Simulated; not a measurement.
Results of a calculation; reference values are marked as such.
All-electron atom: the tellurium ion Te43+ in [He] 2s2 2p5 (the NIST ground configuration). Level of theory: Dirac Kohn-Sham, LDA (Slater exchange, Perdew-Wang correlation), spin-unpolarised, spherical densities, finite nucleus; open shells fill j = l - 1/2 first; Fermi nuclear charge, rms radius 4.7423 fm (a radial shooting solver on a logarithmic mesh with Libxc functionals).

Normalised radial functions P(r) = r R(r) (large component), r in bohr:

r	2s1/2	3s1/2
0.001663	0.4768	0.2487
0.001845	0.5197	0.2710
0.002064	0.5695	0.2969
0.00229	0.6191	0.3227
0.002562	0.6763	0.3525
0.002842	0.7329	0.3819
0.003179	0.7975	0.4154
0.003528	0.8608	0.4483
0.003946	0.9322	0.4852
0.004413	1.0064	0.5236
0.004897	1.0773	0.5602
0.005477	1.1548	0.6001
0.006078	1.2270	0.6371
0.006798	1.3033	0.6761
0.007543	1.3713	0.7105
0.008437	1.4393	0.7445
0.009362	1.4950	0.7720
0.01047	1.5440	0.7953
0.01162	1.5761	0.8095
0.013	1.5919	0.8143
0.01442	1.5852	0.8069
0.01613	1.5501	0.7834
0.01804	1.4809	0.7410
0.02002	1.3813	0.6822
0.02239	1.2314	0.5954
0.02484	1.0491	0.4913
0.02779	0.8035	0.3525
0.03083	0.5290	0.1990
0.03449	0.1848	0.0088
0.03827	-0.1757	-0.1876
0.0428	-0.5998	-0.4139
0.0475	-1.0157	-0.6295
0.05312	-1.4712	-0.8550
0.05942	-1.9134	-1.0573
0.06593	-2.2907	-1.2074
0.07375	-2.6367	-1.3087
0.08183	-2.8804	-1.3288
0.09153	-3.0392	-1.2534
0.1016	-3.0779	-1.0826
0.1136	-2.9974	-0.7864
0.126	-2.8146	-0.4143
0.141	-2.5187	0.0695
0.1564	-2.1764	0.5640
0.175	-1.7691	1.0981
0.1942	-1.3879	1.5462
0.2172	-1.0072	1.9238
0.2429	-0.6830	2.1479
0.2695	-0.4454	2.1965
0.3015	-0.2596	2.0796
0.3345	-0.1449	1.8405
0.3741	-0.0701	1.4922
0.4151	-0.0323	1.1383
0.4643	-0.0124	0.7794
0.5152	-0.0045	0.5024
0.5763	-0.0013	0.2826
0.6395	-0.0004	0.1493
0.7153	-0.0001	0.0664
0.7936	0.0000	0.0275
0.8877	0.0000	0.0092

2s1/2: eigenvalue -7674.6 eV, 1 radial node at r = 0.0364 bohr, <r> = 0.116 bohr, 90 % of the charge inside 0.180 bohr. 3s1/2 (empty): eigenvalue -3185.5 eV, 2 radial nodes at r = 0.0347, 0.139 bohr, <r> = 0.276 bohr, 90 % of the charge inside 0.401 bohr.

Run time: the run behind this took 0.04 s of wall time on one thread (processor not recorded).
